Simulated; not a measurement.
## Abstraction of Br: GeH2(CH3)Br + CHBrF → GeH2(CH3) + CHBr2F

Species: GeH2(CH3)Br, singlet; CHBrF `F[CH]Br`, doublet; GeH2(CH3), doublet; CHBr2F (dibromofluoromethane) `FC(Br)Br`, singlet. A radical takes Br: the energy is the difference in strength between the Ge–Br bond broken and the C–Br bond made.

Shapes, held fixed at every level: PBE0-D4/def2-TZVP. Programs: an electronic-structure code. The zero-point and thermal change to 298 K, harmonic and unscaled (PBE0-D4/def2-TZVP), is +0.5 kJ/mol.

```
               level                    kind  ΔH(298 K) (kJ/mol)  less CCSD(T)/def2-TZVPP
         HF/def2-SVP            Hartree–Fock              +133.0                    +41.4
   PBE-D4/def2-TZVPP                     GGA               +82.8                     -8.8
r2SCAN-D4/def2-TZVPP                meta-GGA               +97.6                     +6.0
  wB97X-V/def2-TZVPP  range-separated hybrid               +98.6                     +7.0
   B2PLYP/def2-TZVPP           double hybrid               +94.6                     +3.0
      MP2/def2-TZVPP     perturbation theory               +83.7                     -7.9
       CCSD/def2-SVP   coupled cluster or CI               +97.9                     +6.3
  CCSD(T)/def2-TZVPP   coupled cluster or CI               +91.6                      0.0
```

The highest level, CCSD(T)/def2-TZVPP, gives ΔH(298 K) = +91.6 kJ/mol; the levels span +82.8 to +133.0. The column of differences is taken from that level and isn't an error. No measured value is set beside it here. Open shells run unrestricted unless RO is named. Relativity is left out for Br, Ge unless named. Correlated rows may include outer-core shells of Br, Ge, which these sets cover unevenly.

Timing: 28 timed runs behind this (inputs of 4 to 8 atoms) took 1.5 to 85 s of wall time each (median 4.4 s), on 2 to 4 threads of Arm Neoverse V1 or Arm Neoverse V2 (where recorded). Among them: PBE-D4/def2-TZVPP single point (4 runs), 1.5 to 1.9 s each; CCSD(T)/def2-TZVPP single point (4 runs), 37 to 80 s each. The times give a sense of scale, and aren't a controlled comparison. Some hosts were shared, so the times are rough. The program was a development build.
